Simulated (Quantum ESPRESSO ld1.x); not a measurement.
The numbers below are computed, except where a source is named.
Species: Fr LXXI. Configuration: [Ne] 3s2 3p5. Code: ld1.x of Quantum ESPRESSO 7.5. Model: non-relativistic Kohn-Sham, LDA (Slater exchange, VWN5 correlation), spin-unpolarised, spherical densities, point nucleus; relativity is left out, which matters for an element this heavy.

Radial electron density D(r) = 4 pi r^2 rho(r):

```
   r/bohr * D(r) (the largest magnitude, 140, reaches the edge; | marks zero)
0.0007275 |*
0.0009248 | *
 0.001166 |  *
 0.001483 |   *
  0.00187 |     *
 0.002377 |        *
 0.002998 |            *
 0.003811 |                 *
 0.004806 |                       *
  0.00611 |                             *
 0.007705 |                                    *
 0.009795 |                                         *
  0.01235 |                                           *
  0.01558 |                                          *
   0.0198 |                                        *
  0.02497 |                                       *
  0.03175 |                                            *
  0.04004 |                                                   *
   0.0509 |                                                      *
  0.06419 |                                             *
   0.0816 |                             *
   0.1029 |                    *
   0.1308 |                     *
    0.165 |                     *
   0.2097 |            *
   0.2645 |   *
   0.3336 |*
    0.424 *
   0.5348 *
```

D(r) has 3 maxima, at r = 0.0129, 0.0485, 0.146 bohr, and minima at 0.0231, 0.110 bohr, inside which lie 1.98, 10.49 electrons.

Cost: the calculation behind this took 0.79 s of wall time on one thread (processor not recorded).
